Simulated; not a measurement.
C4H14BN (SMILES BC.CN(C)C), singlet, geometry from GFN2-xTB, with bond 19-11 at 1.4 times its length; CASSCF(2,4)/STO-3G.

Input for the program:
Input:
```yaml
crystal:
  periodic: [false, false, false]
  atoms:
    - {symbol: B, position_ang: [0.22079129, 0.99106838, 0.85128759]}
    - {symbol: H, position_ang: [0.16859038, 0.58589099, 1.97453177]}
    - {symbol: H, position_ang: [1.26625031, 1.51622308, 0.60674905]}
    - {symbol: C, position_ang: [-1.04169060, 1.94177380, 0.48477907]}
    - {symbol: H, position_ang: [-0.99973017, 2.82526951, 1.11938475]}
    - {symbol: H, position_ang: [-2.01410483, 1.48409642, 0.66925241]}
    - {symbol: H, position_ang: [-1.04183554, 2.30815247, -0.54228231]}
    - {symbol: C, position_ang: [0.31776167, -0.04717463, -1.50591166]}
    - {symbol: N, position_ang: [0.21726452, -0.39108483, -0.09164921]}
    - {symbol: C, position_ang: [-0.99939868, -1.16354637, 0.13538825]}
    - {symbol: C, position_ang: [1.37234943, -1.20055159, 0.28473917]}
    - {symbol: H, position_ang: [0.37497131, -0.94736361, -2.12613887]}
    - {symbol: H, position_ang: [1.20674059, 0.55813855, -1.66671588]}
    - {symbol: H, position_ang: [-0.55099208, 0.53439432, -1.80227515]}
    - {symbol: H, position_ang: [-1.09014890, -1.38861192, 1.19541441]}
    - {symbol: H, position_ang: [-0.98321788, -2.09850974, -0.43371334]}
    - {symbol: H, position_ang: [-1.86415133, -0.57858625, -0.16596095]}
    - {symbol: H, position_ang: [1.41695860, -2.12118590, -0.30565426]}
    - {symbol: H, position_ang: [2.64659411, -0.39738230, 0.06509754]}
    - {symbol: H, position_ang: [1.30920638, -1.45180399, 1.34069358]}
basis:
  gaussian:
    orbitals: STO-3G
hamiltonian:
  xc: hf
magnetization: {spin_polarized: false}
correlation: {active_space: {window: {electrons: 2, orbitals: 4}}}
```

The log (banner, timings and long lists left out):

```
Functional definition: HF
626 factors; integrals over basis functions are off by at most 6.5e-5 eV
mean field evaluation 1: about -6414.1686 eV, gradient 2.5e1 eV
mean field evaluation 2: about -6414.6161 eV, gradient 2.5e1 eV
mean field evaluation 4: about -6417.0044 eV, gradient 2.0e0 eV
mean field evaluation 8: about -6417.0185 eV, gradient 1.8e-4 eV
mean field -6417.01846787 eV, -235.8210790829 hartree, gradient 1.7e-6 eV, S^2 0.000000; 0 other end points of the search recorded, 0 dependent functions left out
reference -6417.01846787 eV, -235.8210790829 hartree; 25, 25 occupied and 19, 19 virtual orbitals, 626 factors
state -6418.11025772 eV, -235.8612016198 hartree
Total energy: -6418.11025772 eV, -235.8612016198 hartree
```
